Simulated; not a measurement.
Values are calculated unless marked as measured or tabulated.
These are the eigenvalues of the occupied orbitals of an atom or ion with whole-number occupations (eV). Code: a radial shooting solver on a logarithmic mesh with Libxc functionals. Model: scalar-relativistic Kohn-Sham, SCAN, spin-unpolarised, spherical densities, finite nucleus; meta-GGA in the generalised Kohn-Sham scheme; Fermi nuclear charge, rms radius of each element as measured or else 0.836 A^(1/3) + 0.57 fm.

1s: -107815.6
2s: -22696.23
2p: -19684.68
3s: -8090.858
3p: -7230.019
3d: -6466.724
4s: -4015.600

Which element is it, and in what charge state? The configuration may be excited.

Answer. Z = 88, radium, charge +59: Ra59+ in [Ar] 3d10 4s1. The list shows which subshells hold electrons but not how many an open one holds; the 1s level, -3962.1 hartree, gives Z - s = 89.0 by -(Z - s)^2/2, which with screening and relativity narrows Z to a few neighbours, and the depths of the outer levels then fix element, charge and occupations together.

Run time: the calculation behind this needed 0.2 s of wall time on one thread (processor not recorded).
